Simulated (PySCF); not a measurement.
Isomers of CH6Si3. All species are isolated molecules in the gas phase. One relaxed conformer stands for each flexible species; it need not be the lowest. Strings in code marks are SMILES.

The S1–T1 gap (TDA) from two functionals at the same geometries (PBE0-D3(BJ)/def2-TZVP), both in PySCF: PBE-D3(BJ)/def2-TZVP and ωB97X-D3(BJ)/def2-TZVP. Excitations are Tamm–Dancoff values on a coarser integration grid. The basis has no diffuse functions, so Rydberg states are missing or too high.

```
species                                            PBE-D3(BJ)/def2-TZVP (eV)
-------------------------------------------------  -------------------------
`[SiH2]1C[SiH]=[SiH]1`                                                  1.98
`[SiH2]1[SiH]=C[SiH2]1`                                                 1.39
`C(=[SiH][SiH3])=[SiH2]`                                                0.71
`C=[Si]1[SiH2][SiH2]1`                                                  1.17
`C[SiH]1[SiH]=[SiH]1`                                                   1.59
`[SiH]1[SiH2][Si]=1C`                                                   1.58
`[SiH2]1[SiH2]C1=[SiH2]`                                                0.42
`C(=[SiH2])[SiH]=[SiH2]` (Si–C–Si–Si torsion 48°)                       1.13
```

What does ωB97X-D3(BJ)/def2-TZVP give for each?


- `[SiH2]1C[SiH]=[SiH]1`: 1.91
- `[SiH2]1[SiH]=C[SiH2]1`: 2.07
- `C(=[SiH][SiH3])=[SiH2]`: 0.91
- `C=[Si]1[SiH2][SiH2]1`: 1.36
- `C[SiH]1[SiH]=[SiH]1`: 1.56
- `[SiH]1[SiH2][Si]=1C`: 1.55
- `[SiH2]1[SiH2]C1=[SiH2]`: 1.23
- `C(=[SiH2])[SiH]=[SiH2]` (Si–C–Si–Si torsion 48°): 1.73
Over these rows, drawn at random from the members with no instability flagged (it was tested for open shells, ions and some series alone), PBE minus ωB97X-D3(BJ): mean -0.29 eV, from -0.80 eV to +0.07 eV.
